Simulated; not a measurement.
Program: an electronic-structure code.

The input (input.yaml):

```yaml
crystal:
  periodic: [false, false, false]
  atoms:
    - { symbol: C, position_ang: [-0.058006, 1.253884, 0.095057] }
    - { symbol: C, position_ang: [0.405613, 0.017984, 0.366758] }
    - { symbol: C, position_ang: [-0.064792, -1.218208, -0.239891] }
    - { symbol: Se, position_ang: [-1.34003, -1.42743, -1.461215] }
    - { symbol: H, position_ang: [-0.857646, 1.40126, -0.63737] }
    - { symbol: H, position_ang: [0.35178, 2.133329, 0.597298] }
    - { symbol: H, position_ang: [1.207671, -0.095903, 1.105492] }
    - { symbol: H, position_ang: [0.447511, -2.121915, 0.11797] }
basis:
  gaussian: { orbitals: def2-SVP }
hamiltonian:
  xc: b3lyp
  dispersion: d4
neb:
  order_check: false
  images: 7
  f_tol: 0.2
  max_iterations: 8
  final_atoms:
    - { symbol: C, position: [0.02741091, 1.27749755, 0.17663849] }
    - { symbol: C, position: [0.36554148, -0.02061107, 0.32584492] }
    - { symbol: C, position: [-0.27304588, -1.08100159, -0.41700069] }
    - { symbol: Se, position: [0.11385327, -2.80816339, -0.27768439] }
    - { symbol: H, position: [-0.75617552, 1.58327637, -0.52386247] }
    - { symbol: H, position: [0.52192898, 2.06733202, 0.7478372] }
    - { symbol: H, position: [1.15130334, -0.3127537, 1.03031797] }
    - { symbol: H, position: [-1.05871558, -0.76257519, -1.11799203] }
  initial_path: idpp
```

Run as:

```bash
$ dft run input.yaml --threads 2 --pin off --max-ram 3072MiB --backend cpu --events-out ev --progress --plain --runs-dir out
```

Question: What happens when this is run?

Answer: The program refused the input.

```
Error: 8 input errors — fix all and re-run
  1. invalid value for `neb.final_atoms`: atom 0 takes position alone, and under basis.gaussian position_ang alone
  2. invalid value for `neb.final_atoms`: atom 1 takes position alone, and under basis.gaussian position_ang alone
  3. invalid value for `neb.final_atoms`: atom 2 takes position alone, and under basis.gaussian position_ang alone
  4. invalid value for `neb.final_atoms`: atom 3 takes position alone, and under basis.gaussian position_ang alone
  5. invalid value for `neb.final_atoms`: atom 4 takes position alone, and under basis.gaussian position_ang alone
  6. invalid value for `neb.final_atoms`: atom 5 takes position alone, and under basis.gaussian position_ang alone
  7. invalid value for `neb.final_atoms`: atom 6 takes position alone, and under basis.gaussian position_ang alone
  8. invalid value for `neb.final_atoms`: atom 7 takes position alone, and under basis.gaussian position_ang alone
```

Run time: the B3LYP-D4/def2-SVP path search behind this (8 atoms in its input) lasted 0.02 s of wall time on 2 threads of AMD EPYC 9R45 (Zen 5). The host was shared, so the time is rough. The program was a development build.
